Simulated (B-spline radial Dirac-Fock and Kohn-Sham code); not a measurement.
## Form factor and incoherent scattering function of Bk⁵²⁺

System: the Bk⁵²⁺ ion, [Kr] 4d9.

Input of the calculation (task.json; shells as n, l, electrons):

```json
{"items": [{
  "Z": 97,
  "q": 52,
  "cfg": [[1, 0, 2], [2, 0, 2], [2, 1, 6], [3, 0, 2], [3, 1, 6], [3, 2, 10], [4, 0, 2], [4, 1, 6], [4, 2, 9]],
  "A": 247,
  "rrms": 5.8153,
  "do": ["scatter"],
  "s": [0.0, 0.05, 0.1, 0.15, 0.2, 0.25, 0.3, 0.35, 0.4, 0.45, 0.5, 0.6, 0.7, 0.8, 0.9, 1.0, 1.1, 1.2, 1.4, 1.6, 1.8, 2.0, 2.5, 3.0, 3.5, 4.0, 5.0, 6.0],
  "pz": [0, 0.1, 0.14, 0.21, 0.3, 0.43, 0.62, 0.9, 1.3, 1.9, 2.7, 3.9, 5.6, 8.1, 12.0, 17.0, 24.0, 35.0, 51.0, 73.0, 110.0],
  "hv_scatter": [5000, 8047.8, 10000, 20000, 30000, 50000, 500000, 1000000]
}]}
```

Command: `python xray_run.py task.json out`

The computed values come from a radial B-spline solver: Dirac-Fock densities. f₀ is the Fourier transform of the spherical electron density, S the Waller-Hartree incoherent function, and s = sin θ/λ.

| s (Å⁻¹) | f₀ | S |
| --- | --- | --- |
| 0 | 45.000 | 0.000 |
| 0.05 | 44.963 | 0.031 |
| 0.1 | 44.851 | 0.123 |
| 0.15 | 44.666 | 0.276 |
| 0.2 | 44.408 | 0.487 |
| 0.25 | 44.081 | 0.753 |
| 0.3 | 43.686 | 1.072 |
| 0.35 | 43.226 | 1.439 |
| 0.4 | 42.706 | 1.851 |
| 0.45 | 42.128 | 2.303 |
| 0.5 | 41.497 | 2.790 |
| 0.6 | 40.095 | 3.850 |
| 0.7 | 38.537 | 4.993 |
| 0.8 | 36.865 | 6.184 |
| 0.9 | 35.119 | 7.395 |
| 1 | 33.339 | 8.601 |
| 1.1 | 31.561 | 9.788 |
| 1.2 | 29.817 | 10.945 |
| 1.4 | 26.536 | 13.153 |
| 1.6 | 23.645 | 15.220 |
| 1.8 | 21.209 | 17.161 |
| 2 | 19.221 | 18.982 |
| 2.5 | 15.781 | 22.973 |
| 3 | 13.533 | 26.107 |
| 3.5 | 11.647 | 28.527 |
| 4 | 9.901 | 30.473 |
| 5 | 7.133 | 33.528 |
| 6 | 5.572 | 35.847 |

f₀ starts at the number of electrons, 45, and has fallen to half at s ≈ 1.69 Å⁻¹. The sum of ⟨r²⟩ over the electrons is 2.028 bohr².
